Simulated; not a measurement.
Values are calculated unless marked as measured or tabulated.
Species: Bk II. Configuration: [Rn] 5f7 6d1.5 7s1 7p0.5 (fractional occupations, a model configuration). Code: a radial shooting solver on a logarithmic mesh with Libxc functionals. Model: scalar-relativistic Kohn-Sham, PBE, spin-polarised, spherical densities, point nucleus; open shells are filled with parallel spins first (spin-orbit coupling, left out, can overturn this in heavy ions).

Radial electron density D(r) = 4 pi r^2 rho(r):

```
   r/bohr * D(r) (the largest magnitude, 193, reaches the edge; | marks zero)
0.0009876 |       *
 0.001159 |         *
 0.001371 |           *
 0.001609 |              *
 0.001888 |                *
 0.002216 |                   *
 0.002621 |                       *
 0.003076 |                          *
 0.003609 |                              *
 0.004269 |                                 *
  0.00501 |                                    *
  0.00588 |                                      *
   0.0069 |                                       *
 0.008162 |                                        *
 0.009578 |                                       *
  0.01124 |                                     *
  0.01319 |                                   *
   0.0156 |                                  *
  0.01831 |                                   *
  0.02149 |                                      *
  0.02522 |                                           *
  0.02983 |                                                 *
    0.035 |                                                     *
  0.04108 |                                                      *
  0.04859 |                                                   *
  0.05702 |                                              *
  0.06692 |                                           *
  0.07853 |                                            *
   0.0929 |                                                 *
    0.109 |                                                     *
   0.1279 |                                                  *
   0.1501 |                                         *
   0.1776 |                                  *
   0.2084 |                                  *
   0.2446 |                                      *
   0.2893 |                                      *
   0.3395 |                               *
   0.3984 |                     *
   0.4675 |              *
   0.5531 |             *
    0.649 |            *
   0.7616 |          *
   0.8938 |       *
    1.057 |     *
    1.241 |    *
    1.456 |  *
    1.709 | *
    2.021 |*
    2.372 |*
    2.784 *
    3.293 *
    3.864 *
    4.535 *
    5.321 *
    6.295 *
    7.387 *
    8.669 *
    10.17 *
    12.03 *
```

D(r) has 4 maxima, at r = 0.00766, 0.0392, 0.110, 0.269 bohr, and minima at 0.0159, 0.0691, 0.192 bohr, inside which lie 1.83, 10.76, 30.15 electrons.

The calculation behind this took 0.53 s on one thread (processor not recorded).
